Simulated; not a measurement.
Question: Charge is removed step by step from the 1s1/2 level of He, starting from [He]. Calculated with a radial shooting solver on a logarithmic mesh with Libxc functionals: Dirac Kohn-Sham, BLYP, spin-unpolarised, spherical densities, finite nucleus; Gaussian nuclear charge, rms radius 1.6755 fm. At the starting occupation the eigenvalue is -15.916 eV. Estimate the energy to remove one whole electron from this level, the eigenvalue at the end, and how far E(n) bends from a straight line.

Answer: Delta-SCF 27.157 eV; final eigenvalue -39.358 eV; the deviation from the straight line is -2.939 eV at 0.5 electron removed, the largest on the grid computed. Slater's transition state (half an electron removed) gives 26.915 eV. Integrating minus the eigenvalue over the occupation (Janak's theorem) gives 27.157 eV. The mean slope of the eigenvalue, de/dn, is 23.4 eV per electron. Ionisation energy of He in the NIST Atomic Spectra Database: 24.587 eV (measured).

Beside tabulated values, note that spin-unpolarised runs miss the spin-polarisation part of the exchange energy of open shells.

Timing: 5 timed runs behind this needed 0.02 s of wall time each, on one thread (processor not recorded).
